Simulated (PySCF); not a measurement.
## Spin states and ions at one geometry of ThO2(H2O)5

PySCF 2.14.0, RKS BP86, Th Stuttgart RSC 1997 with ECP60, O def2-SVP, H def2-SVP; non-relativistic Hamiltonian with scalar-relativistic core potentials where named; density fitting; no spin-orbit coupling; singlets restricted, open shells unrestricted. The geometry is relaxed for charge 0, singlet, vacuum (a saddle point, kept by symmetry):

```xyz
18

Th    0.0000    0.0000    0.0000
O     0.0000    0.0000    1.9904
O     0.0000    0.0000   -1.9904
O     2.7128   -0.2177    0.0000
H     2.9939    0.3045    0.7776
H     2.9939    0.3045   -0.7776
O     1.0454    2.5128    0.0000
H     0.6355    2.9415    0.7776
H     0.6355    2.9415   -0.7776
O    -2.0667    1.7707    0.0000
H    -2.6011    1.5134    0.7776
H    -2.6011    1.5134   -0.7776
O    -2.3227   -1.4184    0.0000
H    -2.2431   -2.0061    0.7776
H    -2.2431   -2.0061   -0.7776
O     0.6312   -2.6473    0.0000
H     1.2148   -2.7533    0.7776
H     1.2148   -2.7533   -0.7776
```

Energies count from the relaxed state; an electron taken off or put on is at rest in vacuum. Charges and spins are Mulliken's.

```
                     state  energy (eV)  spin squared  charge on Th1 (e)  spin on Th1 (e)  dipole about the centre of mass (D)
 charge 0, singlet, vacuum         0.00          0.00              -0.36             0.00                                 0.00
 charge 0, triplet, vacuum         2.23          2.00              -0.38             0.96                                 0.00
charge +1, doublet, vacuum         5.76          0.75               0.28             0.28                                 0.00
```

**Question.** What does the state charge -1, doublet, vacuum give?

**Answer.** energy (eV) -0.12, spin squared 0.75, charge on Th1 (e) -1.15, spin on Th1 (e) 0.78, dipole about the centre of mass (D) 0.00.

With an electron taken off (doublet) the charges change, summed by element, by Th +0.64 e, O +0.14 e, H +0.23 e. The vertical ionisation energy is 5.76 eV, against −ε(HOMO) = 2.74 eV of the relaxed state. The level lies 3.0 eV too high, as is usual for semilocal functionals and global hybrids, which keep a self-interaction error.

With an electron put on (doublet) the charges change, summed by element, by Th -0.79 e, O +0.10 e, H -0.31 e. The vertical electron affinity is 0.12 eV, against −ε(LUMO) = 1.31 eV of the relaxed state. The basis has no diffuse functions, which an added electron needs. The added electron's level lies above zero.

Open shells may have lower solutions than those found.

Cost: 5 timed runs behind this (inputs of 18 atoms) took 19 s to 4 min of wall time each (median 20 s), on 4 threads of Arm Neoverse V1. The hosts were shared with other jobs.
